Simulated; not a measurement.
Values are calculated unless marked as measured or tabulated.
Ionisation of Ra+, [Rn] 7s1, to Ra2+, [Rn], under several functionals. Scalar-relativistic Kohn-Sham, spin-polarised, spherical densities, finite nucleus; open shells are filled with parallel spins first (spin-orbit coupling, left out, can overturn this in heavy ions); a radial shooting solver on a logarithmic mesh with Libxc functionals.

functional	E(Ra+) (hartree)	Exc (hartree)	IE (eV)	-e(HOMO) (eV)	<r> HOMO (bohr)	IE error (eV)
LDA (Slater exchange, VWN5 correlation)	-24950.0481	-423.3608	10.493	8.187	4.232	+0.346
XLYP	-24965.1683	-438.3630	10.349	7.905	4.276	+0.202
LDA (Slater exchange, Perdew-Wang correlation)	-24950.0120	-423.3243	10.490	8.183	4.233	+0.342
exchange-only B88	-24959.1847	-432.3530	9.873	7.612	4.366	-0.274
HCTH/407	-24976.1107	-449.8079	10.118	7.896	4.248	-0.029

NIST Atomic Spectra Database: 10.147 eV (measured). Closest: HCTH/407. The Delta-SCF values span 0.62 eV, the total energies 26.10 hartree. The highest occupied level is 7s.

Time and hardware: 10 timed runs behind this took 0.38 to 0.57 s of wall time each (median 0.41 s), on one thread of Arm Neoverse N1. The hosts were shared, so the times are rough.
